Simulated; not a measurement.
Reaction (redistribution): `FCS[SiH2]Cl` + `[CH3][AlH][SiH2]C` → `C[SiH2][SiH2]Cl` + `[CH3][AlH][S]CF`

Program: an electronic-structure code. Geometries: PBE0-D4/def2-TZVP. ΔE: electronic, gas phase. CCSD(T)/CBS is the MP2 limit (def2-TZVPP, def2-QZVPP) plus CCSD(T) − MP2 in def2-TZVPP, frozen cores. This one scheme is used for every species. Functionals use def2-TZVPP. B3LYP here is the variant with VWN-RPA as its local correlation; programs differ in this. Each species was taken in one conformer, which may not be the lowest.

| level | ΔE (kJ/mol) | difference from CCSD(T)/CBS |
| --- | --- | --- |
| PBE-D4 | -58.2 | 3.5 |
| r2SCAN-D4 | -62.4 | -0.7 |
| PBE0-D4 | -59.4 | 2.3 |
| B3LYP-D4 | -62.2 | -0.5 |
| ωB97X-V | -61.2 | 0.5 |
| ωB97M-V | -62.3 | -0.6 |
| B2PLYP | -62.9 | -1.2 |
| PBE | -58.6 | 3.1 |
| r2SCAN | -62.6 | -0.9 |
| PBE0 | -59.8 | 1.9 |
| B3LYP | -62.9 | -1.2 |
| HF/def2-TZVPP | -65.0 | -3.3 |
| MP2/def2-TZVPP | -62.1 | -0.4 |
| SCS-MP2/def2-TZVPP | -61.6 | 0.1 |
| CCSD/def2-TZVPP | -61.5 | 0.2 |
| CCSD(T)/def2-TZVPP | -61.0 | 0.7 |
| HF/def2-QZVPP | -64.9 | -3.2 |
| MP2/def2-QZVPP | -62.5 | -0.8 |
| SCS-MP2/def2-QZVPP | -62.2 | -0.5 |
| HF/CBS(def2) | -64.9 | -3.2 |
| MP2/CBS(def2) | -62.9 | -1.2 |
| CCSD/CBS(def2) | -62.2 | -0.5 |
| CCSD(T)/CBS | -61.7 | 0 |

Largest T1 diagnostic among the species: 0.011.

CCSD(T)/CBS has its own doubt, a few kJ/mol and more with outer-core shells, so smaller differences from it don't rank the levels.

Wall-clock times of runs on species here (9 to 13 atoms): PBE-D4/def2-TZVPP single point (4 runs), 2.5 to 6.5 s each; PBE0-D4/def2-TZVP vibrational analysis (2 runs), 2.6 to 7.8 min each. They ran on 2 to 4 threads of Arm Neoverse V1 (where recorded). Some hosts were shared with other jobs. The program was a development build.
